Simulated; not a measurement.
Isomers of C3H6FIn, relaxed with PBE0-D4/def2-TZVP; electronic energies, one conformer each and not always the lowest. Functionals use def2-TZVPP; CBS adds triple-zeta CCSD(T) − MP2 to the MP2 limit of def2-TZVPP and def2-QZVPP.

Elements past krypton have def2 core potentials. Outer-core shells of In are correlated without core-valence functions. Spin–orbit coupling is left out.

Question: Order them by energy at frozen-core CCSD(T)/CBS, lowest first. (An estimate is asked.)
A. `C=[CH][In]([CH3])[F]`
B. `C=C(F)[CH2][InH2]`
C. `C=[C](F)[InH][CH3]`
D. `[CH3][InH]/[CH]=C\F`

Answer: A (0.0 kcal/mol), D (36.3 kcal/mol), C (39.5 kcal/mol), B (40.6 kcal/mol).

Question: How do r2SCAN-D4, MP2/CBS(def2), PBE0-D4, PBE-D4 place them (kcal/mol, against `C=[CH][In]([CH3])[F]`)? (An estimate is asked.)

Answer: Computed: 
| isomer | r2SCAN-D4 | MP2/CBS(def2) | PBE0-D4 | PBE-D4 |
| --- | --- | --- | --- | --- |
| `[CH3][InH]/[CH]=C\F` | 33.2 | 38.4 | 31.5 | 32.0 |
| `C=C(F)[CH2][InH2]` | 35.3 | 43.5 | 33.6 | 34.3 |
| `C=[C](F)[InH][CH3]` | 36.2 | 42.3 | 34.8 | 34.7 |

Wall times of runs on species here (11 atoms): PBE-D4/def2-TZVPP single point (4 runs), 1.2 to 3.1 s each; CCSD(T)/def2-TZVPP single point (4 runs), 91 s to 5.4 min each. They ran on 4 threads of various AMD EPYC and Arm Neoverse processors. The hosts were shared with other jobs. The program was a development build.
